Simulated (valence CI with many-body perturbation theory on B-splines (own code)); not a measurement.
# E1 transitions of Og36+

Computed by relativistic CI+MBPT: four valence electrons over a frozen Dirac-Fock core [Xe] 4f14 5d10, a basis of 7 s, 7 p, 7 d, 7 f, 4 g, 2 h functions for each j, with the one-electron correlation potential Σ1, the two-electron term Σ2, the three-electron term Σ3, Breit, model QED; selected CI, second order for the rest, scaled by the run's own slope (own B-spline code, finite nucleus).

No measured spectrum was set against this ion. As an estimate, large intervals hold to a few tenths of a per cent, small ones and those within an open d or f shell to about a per cent. The start configuration was taken from a lighter ion of the sequence.

Lines 151 to 200 of 540 in falling wavelength, among levels below 70.985 eV, chosen from the strongest by gf and those to the six lowest levels. Wavelengths and rates use the calculated energies. Electric multipoles are in the length gauge, E1 and E2 with the static RPA response of the core. Weak lines are less certain than strong ones. Lines between different terms over intervals too small for the method are left out, as are lines whose strength nearly cancels. The highest levels of a list are the least certain.

Levels are named by their leading jj configuration (3d3/2^4 stands for four electrons in 3d with j = 3/2), which in mixed levels can hold well under half, so a name can repeat and another be missing. Letters in brackets count levels of one name in rising energy.

| λ vac (nm) | Upper | Lower | A (s⁻¹) | S (a.u.) |
| --- | --- | --- | --- | --- |
| 56.66 | (5f5/2 5f7/2^2 6s) J=2 [b] | (5f5/2^2 5f7/2^2) J=3 [c] | 2.36e+05 | 1.06e-04 |
| 56.48 | (5f5/2 5f7/2^2 6s) J=4 [c] | (5f5/2^2 5f7/2^2) J=5 [d] | 1.21e+05 | 9.70e-05 |
| 56.36 | (5f7/2^3 6s) J=6 | (5f5/2 5f7/2^3) J=6 [b] | 9.56e+04 | 1.10e-04 |
| 56.07 | (5f5/2 5f7/2^2 6s) J=5 [b] | (5f5/2^2 5f7/2^2) J=6 [c] | 1.21e+05 | 1.16e-04 |
| 56.03 | (5f5/2^2 5f7/2 6s) J=5 [a] | (5f5/2^3 5f7/2) J=4 [a] | 4.38e+03 | 4.18e-06 |
| 56.01 | (5f7/2^3 6s) J=4 | (5f5/2 5f7/2^3) J=5 [c] | 6.26e+05 | 4.89e-04 |
| 55.97 | (5f5/2 5f7/2^2 6s) J=5 [c] | (5f5/2^2 5f7/2^2) J=4 [d] | 5.21e+04 | 4.96e-05 |
| 55.94 | (5f5/2^2 5f7/2 6s) J=3 [c] | (5f5/2^3 5f7/2) J=4 [b] | 5.29e+05 | 3.20e-04 |
| 55.56 | (5f5/2 5f7/2^2 6s) J=3 [e] | (5f5/2^2 5f7/2^2) J=4 [g] | 4.04e+05 | 2.39e-04 |
| 55.55 | (5f5/2 5f7/2^2 6s) J=6 [b] | (5f5/2^2 5f7/2^2) J=6 [b] | 1.38e+05 | 1.52e-04 |
| 55.55 | (5f5/2 5f7/2^2 6s) J=6 [c] | (5f5/2^2 5f7/2^2) J=5 [c] | 2.32e+05 | 2.55e-04 |
| 55.44 | (5f5/2^2 5f7/2 6s) J=5 [d] | (5f5/2^3 5f7/2) J=4 [c] | 9.47e+04 | 8.76e-05 |
| 55.41 | (5f7/2^3 6s) J=7 | (5f5/2 5f7/2^3) J=7 [b] | 1.18e+05 | 1.49e-04 |
| 55.19 | (5f5/2 5f7/2^2 6s) J=3 [b] | (5f5/2^2 5f7/2^2) J=4 [d] | 1.08e+05 | 6.28e-05 |
| 55.17 | (5f7/2^3 6s) J=6 | (5f5/2 5f7/2^3) J=5 [b] | 1.73e+05 | 1.86e-04 |
| 55.13 | (5f5/2 5f7/2^2 6s) J=3 [d] | (5f5/2^2 5f7/2^2) J=4 [f] | 2.71e+05 | 1.57e-04 |
| 55.13 | (5f5/2 5f7/2^2 6s) J=3 [a] | (5f5/2^2 5f7/2^2) J=4 [c] | 9.32e+04 | 5.39e-05 |
| 54.93 | (5f5/2^2 5f7/2 6s) J=2 [a] | (5f5/2^3 5f7/2) J=3 [b] | 1.48e+05 | 6.06e-05 |
| 54.70 | (5f5/2 5f7/2 6s^2) J=5 | (5f5/2^2 5f7/2 6s) J=5 [c] | 1.32e+05 | 1.17e-04 |
| 54.69 | (5f5/2 5f7/2^2 6s) J=8 [a] | (5f5/2^2 5f7/2^2) J=9 | 3.94e+04 | 5.41e-05 |
| 54.65 | (5f5/2^2 5f7/2 6s) J=3 [a] | (5f5/2^3 5f7/2) J=3 [b] | 1.48e+05 | 8.35e-05 |
| 54.56 | (5f5/2 5f7/2^2 6s) J=4 [c] | (5f5/2^2 5f7/2^2) J=5 [c] | 5.54e+05 | 4.00e-04 |
| 54.43 | (5f5/2 5f7/2 6s^2) J=5 | (5f5/2^2 5f7/2 6s) J=6 [c] | 2.14e+05 | 1.88e-04 |
| 54.00 | (5f5/2^2 5f7/2 6s) J=4 [d] | (5f5/2^3 5f7/2) J=4 [c] | 2.27e+05 | 1.59e-04 |
| 53.87 | (5f5/2 5f7/2^2 6s) J=8 [b] | (5f5/2^2 5f7/2^2) J=8 [c] | 6.02e+05 | 7.90e-04 |
| 53.68 | (5f5/2 5f7/2^2 6s) J=5 [c] | (5f5/2^2 5f7/2^2) J=6 [c] | 1.73e+05 | 1.45e-04 |
| 53.62 | (5f5/2 5f7/2^2 6s) J=4 [c] | (5f5/2^2 5f7/2^2) J=4 [d] | 1.38e+05 | 9.42e-05 |
| 53.57 | (5f7/2^3 6s) J=4 | (5f5/2 5f7/2^3) J=4 [b] | 8.35e+04 | 5.70e-05 |
| 53.56 | (5f7/2^3 6s) J=3 | (5f5/2 5f7/2^3) J=3 [d] | 4.75e+05 | 2.52e-04 |
| 53.50 | (5f5/2 5f7/2^2 6s) J=5 [b] | (5f5/2^2 5f7/2^2) J=6 [b] | 1.77e+05 | 1.47e-04 |
| 53.42 | (5f5/2^3 6s) J=1 | (5f5/2^4) J=2 | 1.15e+06 | 2.60e-04 |
| 53.10 | (5f5/2 5f7/2^2 6s) J=3 [f] | (5f5/2 5f7/2^3) J=2 [a] | 2.38e+05 | 1.23e-04 |
| 53.09 | (5f5/2 5f7/2^2 6s) J=5 [e] | (5f5/2^2 5f7/2^2) J=5 [e] | 1.12e+05 | 9.12e-05 |
| 53.05 | (5f7/2^3 6s) J=2 [b] | (5f5/2 5f7/2^3) J=3 [d] | 6.27e+05 | 2.31e-04 |
| 52.92 | (5f7/2^3 6s) J=5 [b] | (5f5/2 5f7/2^3) J=6 [c] | 3.13e+05 | 2.52e-04 |
| 52.92 | (5f7/2^3 6s) J=3 | (5f5/2 5f7/2^3) J=2 [c] | 2.78e+05 | 1.42e-04 |
| 52.91 | (5f5/2^2 5f7/2 6s) J=5 [c] | (5f5/2^3 5f7/2) J=4 [b] | 2.40e+05 | 1.93e-04 |
| 52.68 | (5f5/2^3 6s) J=5 | (5f5/2^4) J=4 | 1.20e+04 | 9.55e-06 |
| 52.42 | (5f7/2^3 6s) J=2 [b] | (5f5/2 5f7/2^3) J=2 [c] | 3.91e+05 | 1.39e-04 |
| 52.39 | (5f5/2 5f7/2^2 6s) J=6 [c] | (5f5/2^2 5f7/2^2) J=6 [c] | 8.21e+04 | 7.57e-05 |
| 52.39 | (5f5/2^2 5f7/2 6s) J=3 [d] | (5f5/2^3 5f7/2) J=4 [b] | 3.54e+05 | 1.76e-04 |
| 52.14 | (5f5/2^2 5f7/2 6s) J=5 [a] | (5f5/2^3 5f7/2) J=5 [a] | 1.42e+03 | 1.10e-06 |
| 52.14 | (5f5/2 5f7/2^2 6s) J=5 [d] | (5f5/2^2 5f7/2^2) J=6 [d] | 6.45e+04 | 4.96e-05 |
| 51.98 | (5f5/2 5f7/2^2 6s) J=1 [a] | (5f5/2^2 5f7/2^2) J=2 [c] | 2.78e+05 | 5.78e-05 |
| 51.97 | (5f5/2 5f7/2^2 6s) J=5 [a] | (5f5/2^2 5f7/2^2) J=5 [a] | 2.00e+05 | 1.52e-04 |
| 51.93 | (5f5/2 5f7/2^2 6s) J=9 | (5f5/2^2 5f7/2^2) J=10 | 4.31e+04 | 5.67e-05 |
| 51.92 | (5f5/2^2 5f7/2 6s) J=4 [a] | (5f5/2^3 5f7/2) J=4 [a] | 1.53e+04 | 9.52e-06 |
| 51.91 | (5f7/2^3 6s) J=5 [b] | (5f5/2 5f7/2^3) J=6 [b] | 2.10e+05 | 1.59e-04 |
| 51.86 | (5f5/2 5f7/2^2 6s) J=5 [d] | (5f5/2^2 5f7/2^2) J=5 [c] | 8.69e+04 | 6.58e-05 |
| 51.83 | (5f5/2 5f7/2^2 6s) J=5 [b] | (5f5/2^2 5f7/2^2) J=4 [b] | 9.30e+04 | 7.03e-05 |

Time and hardware: the run behind this took 4.1 min (wall time) on one thread of Intel Xeon at 2.3 GHz. The host was shared with other jobs, which can slow a run.
